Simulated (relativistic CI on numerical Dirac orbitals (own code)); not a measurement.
Calculated at this level of theory: Dirac-Coulomb-Breit CI, KLI orbitals optimised for each configuration, model QED, unscaled Slater integrals (own radial code, finite nucleus).

The strongest absorption lines from the ground level of an ion, among the configurations computed and to levels below about 1200 eV (vacuum wavelength in nm, gf): 1.9102 (2.5), 1.9185 (3.5), 1.9268 (4), 1.9634 (0.15), 2.1799 (0.71), 2.2547 (1), 3.6958 (2.5), 3.8742 (0.68).

Task: Which ion is it?
A. Pa57+
B. Cm64+
C. Cm62+
D. Rn52+

Result: C. Cm62+ has 34 electrons and the ground level 4s²4p⁴ ³P2; the strongest line goes to 4s²4p³4d ³D°3. The pattern of lines fixes the number of electrons, and along that sequence the line energies rise steadily with the charge (about as its square where n changes within one kind of shell, about linearly where n is kept but much faster in heavy ions where fine structure, which grows about as Z⁴, sets the gap, and irregularly where shells cross), which fixes Z. Configurations outside the model, such as inner-shell arrays, can give stronger lines. At this charge energies of transitions that change n are usually good to better than 1 %, and those within a shell (Δn = 0) to a few per cent.

LS names give the leading component of a level, which can be under half, so a name can repeat, a term be missing and a line seem to break the LS rules.

Cost: the run behind this took 3 s of wall time on one thread of Arm Neoverse V1. The host was shared with other jobs.
